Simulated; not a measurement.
Reaction (formal exchange of groups at the Hf–C bond): `[CH3][Hf]([F])([F])[F]` + `c1ccc(-c2ccccc2)cc1` → `[F][Hf]([F])([F])[c]1ccccc1` + `Cc1ccccc1`

Calculated with an electronic-structure code (gas phase, PBE0-D4/def2-TZVP geometries, no zero-point term in ΔE). CCSD(T)/CBS is the MP2 limit (def2-TZVPP, def2-QZVPP) plus CCSD(T) − MP2 in def2-TZVPP, frozen cores. DFT in def2-TZVPP. B3LYP here is the variant with VWN-RPA as its local correlation; programs differ in this. def2 core potentials past Kr. For Hf outer-core shells are correlated without core-valence functions, which leaves a few kJ/mol of doubt a bond. One conformer a species, not always the lowest.

```csv
level,ΔE (kcal/mol),difference from CCSD(T)/CBS
LDA (SPW92),7.0,2.3
B97M-V,6.0,1.3
PBE0-D4,5.5,0.8
B3LYP-D4,5.2,0.5
PBE-QIDH,4.7,0.0
BLYP,3.7,-1.0
PBE0,4.7,0.0
BHLYP,4.0,-0.7
CCSD(T)/def2-SVP,1.8,-2.9
CCSD/CBS(def2),4.4,-0.3
CCSD(T)/CBS,4.7,0
```

Largest T1 diagnostic among the species: 0.016.

Leaving LDA and LC-ωPBE aside and taking each functional with its dispersion term where it has one, the values, not all of them listed here, spread over 1.9 kcal/mol, from B2PLYP to B97M-V. LDA lies +2.4 kcal/mol from PBE without D4. At CCSD(T), def2-SVP lies −2.9 kcal/mol from the extrapolated value and def2-TZVPP −0.9 kcal/mol. In def2-TZVPP, CCSD(T) changes the Hartree–Fock value by +1.5 kcal/mol (the triples alone add +0.3 kcal/mol) and MP2 changes it by +2.6 kcal/mol.

CCSD(T)/CBS has its own doubt, a few kJ/mol and more with outer-core shells, so smaller differences from it don't rank the levels.

Wall-clock times of runs on species here (8 to 22 atoms): PBE0-D4/def2-TZVPP single point (4 runs), 1.9 to 7.5 s each on 2 to 4 threads, plus one NVIDIA H100 GPU for 3 of the runs; PBE0-D4/def2-TZVP vibrational analysis (3 runs), 71 s to 3.3 min each on 2 to 4 threads, plus one NVIDIA H100 GPU for 2 of the runs. They ran on AMD EPYC 7R13 or Arm Neoverse V2. The hosts and some GPUs were shared, so the times are rough. The program was a development build.
